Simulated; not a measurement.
Molecule: hydrogen bromide with 1 H2O, sum formula H3OBr (charge 0, singlet). 
Coordinates optimised at B3LYP-D3(BJ)/def2-TZVP:
```
O
H 1 0.9639
H 1 0.9639 2 106.03
H 1 1.8713 2 111.85 3 122.18
Br 4 1.4479 2 155.96 1 171.84
```
Charge 0, spin multiplicity 1.

Basis-set convergence of Hartree-Fock and CCSD(T) correlation energies (hartree) with the program. Correlated levels leave the core frozen unless marked. Spin-orbit coupling is left out. The frozen core is the preceding noble-gas configuration, with the filled d and f shells of earlier blocks. Non-relativistic.

```tsv
basis	functions	E(HF)	E(corr, CCSD(T))
aug-cc-pVDZ	86	-2649.01861	-0.38973
aug-cc-pVTZ	174	?	?
```

Q: What belongs in the gaps?

A: 
- aug-cc-pVTZ, E(HF): -2649.11195
- aug-cc-pVTZ, E(corr, CCSD(T)): -0.49006
